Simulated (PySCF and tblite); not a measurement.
Results of a calculation; reference values are marked as such.
3 regioisomers of C7H5FO:

```
isomer                                                   SMILES
     A    [O:1]=[c:2]1[cH:3][cH:4][cH:5][cH:6][cH:7][c:8]1[F:9]
     B  [O:1]=[c:2]1[cH:3][cH:4][cH:5][c:6]([F:7])[cH:8][cH:9]1
     C  [O:1]=[c:2]1[cH:3][cH:4][cH:5][cH:6][c:7]([F:8])[cH:9]1
```

Protocol: conformer search, at most 5 conformers an isomer, GFN2-xTB geometries, energies PBE0/def2-SVP (IEF-PCM, methanol) (D3(BJ) added where defined), GIAO shieldings KT2/pcSseg-1 (IEF-PCM, methanol), weights at 298.15 K with GFN2-xTB thermal terms. Programs: PySCF with density fitting and tblite.

What shifts does each isomer give (ppm)?


A: ¹H (against TMS): 7.60 (H4, 1H), 7.52 (H7, 1H), 7.37 (H5, 1H), 7.34 (H3, 1H), 7.34 (H6, 1H). ¹³C (against TMS): 169.9 (C8), 168.6 (C2), 140.1 (C3), 133.4 (C4), 132.3 (C5), 130.7 (C6), 117.6 (C7).

B: ¹H (against TMS): 7.36 (H8, 1H), 7.32 (H4, 1H), 7.05 (H9, 1H), 7.05 (H5, 1H), 6.95 (H3, 1H). ¹³C (against TMS): 175.4 (C2), 169.3 (C6), 141.9 (C9), 140.8 (C3), 131.4 (C4), 126.5 (C8), 118.0 (C5).

C: ¹H (against TMS): 7.35 (H4, 1H), 7.27 (H5, 1H), 7.17 (H6, 1H), 7.01 (H3, 1H), 6.84 (H9, 1H). ¹³C (against TMS): 172.4 (C2), 169.2 (C7), 145.1 (C3), 134.0 (C5), 132.1 (C4), 128.8 (C6), 125.2 (C9).

Shifts are unscaled: against experiment ¹³C can be off by 15 ppm or more and ¹H by 0.8 ppm.

Timing: the calculation behind this (14 atoms in its input) took 1.7 min (wall time) on one thread of Arm Neoverse V2, with a peak memory of 0.91 GiB. The host was shared with other jobs, which can slow a run.
